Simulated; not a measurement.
Values are calculated unless marked as measured or tabulated.
All-electron atom: Ni+ in [Ne] 3s1.75 3p6 3d9 4d0.25 (fractional occupations, a model configuration). Code: a radial shooting solver on a logarithmic mesh with Libxc functionals. Model: non-relativistic Kohn-Sham, LDA (Slater exchange, Perdew-Zunger correlation), spin-unpolarised, spherical densities, point nucleus.

Normalised radial functions P(r) = r R(r), r in bohr:

```
   r/bohr * 3p (the largest magnitude, 1.21, reaches the edge; | marks zero)
 0.002796                             *
 0.003255                             *
  0.00379                             *
 0.004412                             *
 0.005095                             *
 0.005931                             *
 0.006905                             *
 0.008039                             *
 0.009358                             *
  0.01081                             |*
  0.01258                             |*
  0.01465                             |*
  0.01705                             |*
  0.01969                             | *
  0.02293                             | *
  0.02669                             |  *
  0.03107                             |  *
  0.03617                             |   *
  0.04177                             |    *
  0.04863                             |     *
  0.05661                             |       *
  0.06591                             |        *
  0.07612                             |          *
  0.08861                             |           *
   0.1032                             |            *
   0.1201                             |             *
   0.1398                             |             *
   0.1615                             |            *
    0.188                             |          *
   0.2188                             |       *
   0.2547                             |  *
   0.2942                          *  |
   0.3425                   *         |
   0.3987             *               |
   0.4642        *                    |
   0.5404    *                        |
   0.6241  *                          |
   0.7265  *                          |
   0.8458     *                       |
   0.9846         *                   |
    1.137             *               |
    1.324                  *          |
    1.541                     *       |
    1.794                        *    |
    2.089                           * |
    2.412                            *|
    2.808                            *|
    3.269                             *
    3.806                             *
    4.395                             *
    5.117                             *
    5.957                             *
    6.934                             *
    8.073                             *
    9.323                             *
    10.85                             *
    12.64                             *
    14.71                             *
    16.99                             *
    19.78                             *
    23.02                             *
```

3p: eigenvalue -76.808 eV, 1 radial node at r = 0.273 bohr, <r> = 0.789 bohr, 90 % of the charge inside 1.22 bohr.

The run behind this took 0.11 s of wall time on one thread of Arm Neoverse N1. The host was shared, so the time is rough.
